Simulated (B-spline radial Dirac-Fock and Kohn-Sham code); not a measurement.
Radiative decay of the 2p1/2 hole in Fr²⁺

System: the Fr²⁺ ion in the configuration 1s2 2s2 2p6 3s2 3p6 3d10 4s2 4p6 4d10 4f14 5s2 5p6 5d10 6s2 6p5.

Level of theory: independent-particle rates on relativistic LDA orbitals of the hole state (multipoles up to L = 3, Coulomb Auger matrix elements, transition energies from Dirac-Fock); a radial finite-basis atomic code.

```
 line  multipole  energy (eV)  width (meV)  share (%)
L2-M1         E1      13246.0         66.4       2.08
L2-M3         E2      14237.0         3.07     0.0961
L2-M4         E1      14768.7         2480       77.6
L2-N1         E1      16744.0         17.7      0.555
L2-N3         E2      17059.3        0.890     0.0279
L2-N4         E1      17297.4          530       16.6
L2-N6         E2      17642.0         2.81     0.0880
L2-O1         E1      17663.9         4.29      0.134
L2-O4         E1      17839.8         89.6       2.81
L2-P1         E1      17874.1        0.817     0.0256
```

The listed lines hold 100.0 % of the radiative rate. The radiative width is 3.19 eV in the length form and 3.27 eV in the velocity form; the two differ because the transition energies are not eigenvalue differences of the potential that gave the orbitals.

Values without a named source are computed, but for edge energies of neutral atoms, which are taken from tables.
